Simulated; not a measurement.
Results of a calculation; reference values are marked as such.
Correlation energies from several functionals, in hartree. Species: Cs+ [Xe]; Be2+ [He]; Ac2+ [Rn] 7s1; As3+ [Ar] 3d10 4s2; Xe [Xe]. Level of theory: non-relativistic Kohn-Sham, exchange-only PBE, spin-polarised, spherical densities, point nucleus (a radial shooting solver on a logarithmic mesh with Libxc functionals). Every spin shell is full or empty, so the densities are truly spherical. Functionals are evaluated on that one density, not self-consistently.

| functional | Cs+ | Be2+ | Ac2+ | As3+ | Xe |
|---|---|---|---|---|---|
| PW92 | -5.2385 | -0.15001 | -9.2106 | -2.8158 | -5.1759 |
| Wigner | -2.8917 | -0.10420 | -4.6886 | -1.6098 | -2.8805 |
| PBE | -2.9464 | -0.045480 | -5.4361 | -1.4754 | -2.9136 |
| AM05 | -4.8870 | -0.13069 | -8.6935 | -2.5980 | -4.8262 |
| OP (B88) | -2.6935 | -0.065700 | -4.6673 | -1.4454 | -2.6643 |
| TPSS | -2.9483 | -0.046532 | -5.4318 | -1.4796 | -2.9157 |
| revTPSS | -2.9829 | -0.049050 | -5.4757 | -1.5009 | -2.9513 |
| Tao-Mo | -2.8487 | -0.031582 | -5.3191 | -1.4111 | -2.8153 |

Time and hardware: 5 timed runs behind this took 0.1 to 0.45 s of wall time each (median 0.31 s), on one thread (processor not recorded).
